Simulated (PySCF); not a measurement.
## Heavy-atom effects in Mo(NH3)(CO)5 (SMILES [NH3]->[Mo](<-[C-]#[O+])(<-[C-]#[O+])(<-[C-]#[O+])(<-[C-]#[O+])<-[C-]#[O+])

Geometry (Å), atoms numbered from 1 in this order:
```xyz
15

Mo    0.0020   -0.0025   -0.3137
N    -0.0122   -0.0079    2.0122
H    -0.7469   -0.6080    2.3850
H    -0.1665    0.9196    2.4048
H     0.8661   -0.3477    2.4018
C     0.0104   -0.0114   -2.2886
O     0.0156   -0.0177   -3.4398
C     2.0433    0.0062   -0.3477
O     3.1877    0.0121   -0.4123
C    -2.0395   -0.0031   -0.3594
O    -3.1832   -0.0023   -0.4317
C    -0.0040    2.0381   -0.3668
O    -0.0088    3.1817   -0.4424
C     0.0035   -2.0446   -0.3451
O    -0.0002   -3.1888   -0.4124
```

Calculated values (PySCF 2.14 with density-fitted X2C routines): GIAO shieldings, PBE0/pcSseg-1 (x2c-TZVPall-2c with s functions decontracted on Mo), gas phase, finite nuclei, structure from PBE0-D3(BJ)/def2-SVP.

Equivalent atoms are averaged.

Isotropic shieldings, SFX2C-1e:
```csv
atoms,σ (ppm)
Mo1,934
O7,-90.1
O9/O11/O13/O15,-85.5
N2,280.4
C6,-40.8
C8/C10/C12/C14,-33.0
H3/H4/H5,30.38
```

Question: Give the shieldings of the two-component calculation and the changes.

Answer: 
```
         atoms  place against the nearest atom past Zn  spin change  σ, full (ppm)
           Mo1                                  itself         +447           1381
            O7                            2 bonds away         +1.2          -88.9
O9/O11/O13/O15                            2 bonds away         +0.8          -84.7
            N2                                  bonded         +9.6          290.1
            C6                                  bonded         +5.7          -35.1
C8/C10/C12/C14                                  bonded         +3.3          -29.7
      H3/H4/H5                            2 bonds away        -0.03          30.35
```

Spin change: spin–orbit X2C less spin-free X2C; at a heavy nucleus it also holds the spin-dependent field terms, which shield all compounds of the element alike (a few ppm at F already). Among H and C the largest spin change is at C6 (bonded): shielded by 5.7 ppm, so its chemical shift falls against a spin-free estimate.

Question: How much does spin–orbit coupling lower the total energy, and what happens to the HOMO–LUMO gap?

Answer: With screened-nuclear spin–orbit coupling the energy falls by 7.2 eV, nearly all of it in the cores of the heavy atoms; the gap goes from 4.37 to 4.34 eV.

Time and hardware: of two timed runs behind this (inputs of 15 atoms), the shorter took 3.4 min of wall time and the longer 12 min, on one thread of Arm Neoverse V2. The hosts were shared with other jobs.
